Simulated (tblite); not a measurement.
Compound: C₅H₇NO (charge +1 and doublet state).
Geometry (GFN2-xTB, Å), atoms numbered from 1 in this order:
```xyz
14
C5H7NO angstrom
N      2.469   -0.701    0.453
C      1.768    0.153   -0.076
C      0.343    0.450    0.499
C     -0.456   -0.791    0.667
C     -1.574   -0.675   -0.065
C     -1.576    0.647   -0.727
O     -0.397    1.289   -0.317
H      3.401   -0.990    0.195
H      1.986    0.802   -0.928
H      0.584    0.964    1.446
H     -0.119   -1.620    1.260
H     -2.371   -1.388   -0.168
H     -2.441    1.266   -0.435
H     -1.617    0.591   -1.827
```

Level: GFN2-xTB in tblite, geometry and Hessian alike; calculated harmonic values, unscaled, isolated species. This tight-binding method is rough: wavenumbers can miss measured ones by several per cent, in bad cases by 10 to 20. One conformer, not necessarily the lowest. Open shells enter through the occupations alone, without spin polarisation, and single modes of such species can be off by tens of per cent.

Harmonic wavenumbers (cm⁻¹): 77.9, 137.9, 204.0, 342.8, 433.7, 496.7, 666.1, 715.4, 756.7, 776.0, 811.3, 839.7, 864.7, 890.9, 925.2, 973.7, 979.0, 1014.0, 1046.0, 1067.7, 1074.7, 1119.5, 1176.7, 1178.9, 1243.5, 1261.7, 1351.7, 1558.9, 1817.8, 2810.4, 2817.6, 2869.0, 2888.3, 3152.2, 3168.1, 3407.8.

A = 6362, B = 2084, C = 1718 MHz; mass 97.053 u (most abundant isotopes); point group C1, symmetry number 1; spin multiplicity 2.

Problem. Zero-point energy?

Solution. ½Σν̃ = 23458 cm⁻¹ = 67.07 kcal/mol.

Problem. Give the ideal-gas entropy at 500 K and 1 bar in the rigid-rotor, harmonic-oscillator model (classical rotation).

Solution. Translation 42.22, rotation 28.59, vibration 28.04, spin (R ln 2) 1.38: S = 100.2 cal/(mol K).

Problem. And Cp and H(500 K) − H(0)?

Solution. Cp = 42.39 cal/(mol K), of which vibrations give 34.44 (their classical limit is 36 R = 71.5); H(500 K) − H(0) = 11.93 kcal/mol without the zero-point energy, 7.96 from vibrations.

Problem. Which modes carry the vibrational entropy at 500 K?

Solution. 77.9 cm⁻¹: 4.96; 137.9 cm⁻¹: 3.84; 204.0 cm⁻¹: 3.07; 342.8 cm⁻¹: 2.09; 433.7 cm⁻¹: 1.67; 496.7 cm⁻¹: 1.44 cal/(mol K); the other 30 give 10.97 together.

Problem. How do the functions run with temperature in this model?

Solution. 
```csv
T (K),S (cal/(mol K)),Cp (cal/(mol K)),H − H(0) (kcal/mol),G − H(0) (kcal/mol),ln q(vib)
150,68.4,15.5,1.71,-8.55,1.17
250,77.9,22.9,3.61,-15.88,2.41
298.15,82.3,27.1,4.81,-19.74,3.05
400,91.5,35.6,8.02,-28.59,4.54
600,108.5,47.8,16.45,-48.62,7.72
900,130.1,58.5,32.54,-84.51,12.57
```

q(vib) and H(0) count from the zero-point level.

Hindered rotation and anharmonicity are outside this model. Other conformers, if any are populated, would add a mixing term that is left out. The structure is chiral; the term R ln 2 for an equal mix with its mirror image is left out.

Cost: the GFN2-xTB harmonic vibrations run behind this (14 atoms in its input) took 0.27 s on one thread of Arm Neoverse V2, with a peak memory of 0.18 GiB. The host was shared, so the time is rough.
